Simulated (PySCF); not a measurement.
C$_{2}$H$_{6}$ClGa, charge +1, doublet, at a GFN2-xTB geometry (such geometries of metal compounds can be far from the true shape) (a state made from the parent by changing its charge; the spin is typed, not shown lowest). Base run: B3LYP/STO-3G in PySCF.

The PySCF input:
```python
from pyscf import gto, scf, dft

mol = gto.Mole()
mol.atom = '''
    Ga   -0.11318702    0.04469571   -0.08248336
    C    -1.92172568   -0.98294550   -0.55503717
    H    -1.85733445   -1.24248750   -1.61332384
    H    -2.74321140   -0.29652337   -0.34397420
    H    -1.91352618   -1.85857301    0.09676954
    C    -0.37592146    1.89024885   -1.11933910
    H    -0.66734654    1.64329702   -2.14141930
    H     0.59865420    2.37779450   -1.05496299
    H    -1.15677370    2.43270961   -0.58316277
    Cl    1.47260108   -0.58150613    1.07313619
'''
mol.basis = 'sto-3g'
mol.charge = 1
mol.spin = 1
mol.verbose = 5
mol.build()

mf = dft.UKS(mol)
mf.xc = 'b3lyp'
mf.kernel()
```

The base run was repeated with changes; each row names its change, and settings that it needs were set with it.

```tsv
change	ΔE vs base (kcal/mol)	<S^2>	SCF cycles	outcome
base	0.000	0.751	13	converged
charge = 1; multiplicity = 6	-	-	50	not converged
charge = 3; multiplicity = 2; reference = restricted open-shell	-	-	50	not converged
charge = 1; multiplicity = 4	-	-	50	not converged
charge = 0; multiplicity = 1	-127.5	0.000	19	converged
reference = restricted open-shell	0.090	0.750	17	converged
charge = 2; multiplicity = 3	363.1	2.008	16	converged
charge = 3; multiplicity = 2	[?]	[?]	21	converged
charge = 1; multiplicity = 4; reference = restricted open-shell	-	-	50	not converged
charge = 2; multiplicity = 1	353.5	0.000	12	converged
```

Question: Some entries are withheld; supply them.

Answer: 
- charge = 3; multiplicity = 2, ΔE vs base (kcal/mol): 876.1
- charge = 3; multiplicity = 2, <S^2>: 0.773

Open shells are given as the SCF converged; they aren't shown to be the lowest states, and a large step between rows can be another state.

All states are at the same geometry, so the differences are vertical. Another spin state of an ion may lie lower. Anions depend strongly on diffuse functions, and one that lies above the neutral species isn't bound at this level. A row whose <S^2> is well above S(S+1) is a mixture of spin states.
